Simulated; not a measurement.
Species: Cm8+. Configuration: [Hg] 5f3 6p5 (not the ground configuration). Calculated with a radial shooting solver on a logarithmic mesh with Libxc functionals: scalar-relativistic Kohn-Sham, PBEsol, spin-polarised, spherical densities, finite nucleus; open shells are filled with parallel spins first (spin-orbit coupling, left out, can overturn this in heavy ions); Fermi nuclear charge, rms radius 5.8153 fm.

Radial electron density D(r) = 4 pi r^2 rho(r):

r (bohr)  D(r) (e/bohr)   spin D(r)
0.001905          58.32  -0.0000885
0.002541          77.70  -0.0000273
0.003389          99.27    0.000186
0.004521          120.1    0.000759
0.006029          135.5     0.00211
0.008042          140.7     0.00501
0.01073           134.4      0.0106
0.01431           124.4      0.0199
0.01908           126.7      0.0319
0.02545           152.3      0.0404
0.03394           184.7      0.0334
0.04527           186.8     0.00910
0.0599            159.2     0.00607
0.07989           157.0      0.0938
0.1066            184.5       0.287
0.1421            158.9       0.571
0.1895            116.2       0.983
0.2528            133.6        1.02
0.3372            113.4       0.219
0.4497            58.70       0.293
0.5998            44.97        2.06
0.8               32.98        3.48
1.067             17.86        3.68
1.423             9.842        2.46
1.898             3.222       0.766
2.532            0.3826      0.0815
3.377           0.01205     0.00223

D(r) has 4 maxima, at r = 0.00785, 0.0398, 0.112, 0.274 bohr, and minima at 0.0161, 0.0703, 0.196 bohr, inside which lie 1.83, 10.79, 30.15 electrons.

Time and hardware: the run behind this took 0.32 s of wall time on one thread (processor not recorded).
